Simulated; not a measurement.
A made-up structure of CH3AlS2, closed shell:

```
7
angstrom
Al -0.5474 0.9404 -0.2708
C 0.7162 -0.3345 0.5295
S 1.2452 -1.4593 -0.7619
S -0.6336 -1.5178 0.0723
H -0.3373 1.2911 -1.7950
H -1.5757 1.6348 0.7181
H -1.6643 -2.3343 0.4196
```

It is relaxed with PBE-D4/def2-SVP and then PBE0-D4/def2-TZVP. Atoms count as bonded within 1.22 times the sum of their covalent radii (H–H: 0.88 Å). The end point is not checked to be a true minimum.

Problem. Does its bonding change? (Judge from chemistry; the calculation decides.)

Solution. The calculation gives: Yes. Formed: Al1–S3; broken: Al1–S4, S3–S4.

Where it ends: The first stage lowers the energy by 5.51 eV in 32 steps. It ends as CH₃AlS₂ ([SH][C]1[AlH2][S]1):
Al1  (-0.302, 1.019, -0.335)
C2  (-0.136, -0.930, -0.061)
S3  (1.474, -0.508, -0.129)
S4  (-0.683, -2.503, 0.163)
H5  (-0.581, 1.495, -1.818)
H6  (-0.567, 1.887, 0.960)
H7  (-2.002, -2.240, 0.132)
(Å)

Labels in which every atom is bracketed show which atoms are joined, not bond orders.

For scale, one of the runs: PBE0-D4/def2-TZVP relaxation, 160 basis functions, launched by `dft run in.yaml --threads 2 --pin off --events-out ev --progress --plain --max-ram 4352MiB`. Hardware: 2 CPU threads of an AMD EPYC 9R45, shared host. Wall time about 9.5 s.
